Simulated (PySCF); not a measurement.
Structure from NMR data

Molecular formula: C4H3FO4Si. Simulated spectra:

$^{1}$H NMR (300 MHz, computed): δ 7.15 (m, 1H), 6.56 (m, 1H), 6.08 (m, 1H).

$^{13}$C{$^{1}$H} NMR (computed): δ 156.5 (C, 2C), 156.4 (CH2), 127.1 (CH).

- GIAO PBE0/pcSseg-1 shieldings
- GFN2-xTB structure
- program: PySCF 2.14.0 with density-fitted response routines
- averaged over atoms made equivalent by symmetry, fast rotation or ring inversion, a single conformation, in vacuum, relativity neglected

Scale: TMS for $^{1}$H (σ = 31.72 ppm), $^{13}$C (σ = 186.93 ppm) (reference shieldings calculated alike).

What is the structure?

Answers


1. Rings plus π bonds: 4 (1 ring in the answer).
2. 3 carbon signals for 4 carbons: some carbons are equivalent by symmetry or fast rotation.
3. Carbon types of the structure: 2 × C, 1 × CH, 1 × CH2, which accounts for all hydrogens.
4. δC 156.5: carbonyl carbon.
5. δC 156.4: terminal =CH2 carbon; an sp2 carbon of a C=C bond.
6. δC 127.1: alkene CH; as expected for a trigonal carbon in a double bond.
7. δH 7.15, 6.56: hydrogen on a terminal =CH2 carbon; attached to an sp2 carbon and in the plane of the double bond.
8. δH 6.08: hydrogen on an alkene CH; a vinylic proton, deshielded by the sp2 carbon and the C=C anisotropy.

These data were computed for `C=C[Si]1(F)OC(=O)C(=O)O1`.

The shifts were computed for this structure.

Splittings by $^{19}$F in the carbon and heteronuclear signals aren't shown, as no couplings were computed. Shifts are as computed. Against solution values, carbons near 30 ppm lie about +3 ppm off and those near 130 ppm about +5 ppm. Of 1211 compounds with measured shifts, 218 miss one by over three times the rms of a fit or turn the order of signals round; such compounds aren't used in these exercises. No couplings were computed; multiplicities are counted from neighbouring protons, with m where these are inequivalent, close in shift, in a saturated or five-membered ring or joined by F or P, and br s for small geminal =CH2 splittings.

The PBE0/pcSseg-1 NMR shielding run behind this (13 atoms in its input) took 76 s of wall time on one thread (processor not recorded).
